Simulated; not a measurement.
Values are calculated unless marked as measured or tabulated.
Ionisation ladder of actinium, from Ac XLV to Ac LXVI. Each ion is in the ground configuration listed by NIST, and IE = E(next ion) - E(this ion). Code: a radial shooting solver on a logarithmic mesh with Libxc functionals. Model: non-relativistic Kohn-Sham, LDA (Slater exchange, Perdew-Wang correlation), spin-unpolarised, spherical densities, point nucleus; relativity is left out, which matters for an element this heavy.

species,configuration,E (hartree),"IE, Delta-SCF (eV)",-e(HOMO) (eV),HOMO,"IE, NIST (eV)",kind,error (eV)
Ac XLV,[Kr] 4d9,-22481.6039,2378.2,2344.3,4d,2362,theory,+16.2
Ac XLVI,[Kr] 4d8,-22394.2056,2446.4,2412.2,4d,2430,theory,+16.4
Ac XLVII,[Kr] 4d7,-22304.3009,2515.2,2480.7,4d,2503,theory,+12.2
Ac XLVIII,[Kr] 4d6,-22211.8691,2584.5,2549.8,4d,2572,theory,+12.5
Ac XLIX,[Kr] 4d5,-22116.8898,2654.4,2619.4,4d,2639,theory,+15.4
Ac L,[Kr] 4d4,-22019.3429,2724.8,2689.5,4d,2762,theory,-37.2
Ac LI,[Kr] 4d3,-21919.2084,2795.7,2760.2,4d,2833,theory,-37.3
Ac LII,[Kr] 4d2,-21816.4669,2867.2,2831.4,4d,2908,theory,-40.8
Ac LIII,[Kr] 4d1,-21711.0994,2939.2,2903.1,4d,2980,theory,-40.8
Ac LIV,[Kr],-21603.0873,3208.8,3174.2,4p,3264,theory,-55.2
Ac LV,[Ar] 3d10 4s2 4p5,-21485.1643,3278.4,3243.6,4p,3334,theory,-55.6
Ac LVI,[Ar] 3d10 4s2 4p4,-21364.6848,3348.2,3313.3,4p,3409,theory,-60.8
Ac LVII,[Ar] 3d10 4s2 4p3,-21241.6402,3418.2,3383.2,4p,3479,theory,-60.8
Ac LVIII,[Ar] 3d10 4s2 4p2,-21116.0238,3488.3,3453.2,4p,3811,theory,-322.7
Ac LIX,[Ar] 3d10 4s2 4p1,-20987.8326,3558.2,3523.3,4p,3893,theory,-334.8
Ac LX,[Ar] 3d10 4s2,-20857.0695,3736.1,3702.2,4s,4093,theory,-356.9
Ac LXI,[Ar] 3d10 4s1,-20719.7720,3802.3,3769.7,4s,4175,semi-emp.,-372.7
Ac LXII,[Ar] 3d10,-20580.0416,6793.6,6712.7,3d,6767,theory,+26.6
Ac LXIII,[Ar] 3d9,-20330.3801,6956.5,6874.8,3d,6923,theory,+33.5
Ac LXIV,[Ar] 3d8,-20074.7338,7120.7,7038.4,3d,7088,theory,+32.7
Ac LXV,[Ar] 3d7,-19813.0517,7286.3,7203.3,3d,7265,theory,+21.3
Ac LXVI,[Ar] 3d6,-19545.2836,7453.3,7369.6,3d,7430,theory,+23.3

Reference values: NIST Atomic Spectra Database (exp. = measured, semi-emp. = semi-empirical, theory = theoretical value adopted there). The ionisation energy per charge of the ion left behind rises most, in proportion, at Ac LXII ([Ar] 3d10), from 62.332 to 109.57 eV. Relativity is left out here, which matters for elements this heavy. Spin polarisation and multiplet splitting are left out, so open shells lie too high by an amount that depends on their filling.

Beside tabulated values, note that spin-unpolarised runs miss the spin-polarisation part of the exchange energy of open shells.

Cost: 23 timed runs behind this needed 0.07 to 0.11 s of wall time each (median 0.1 s), on one thread (processor not recorded).
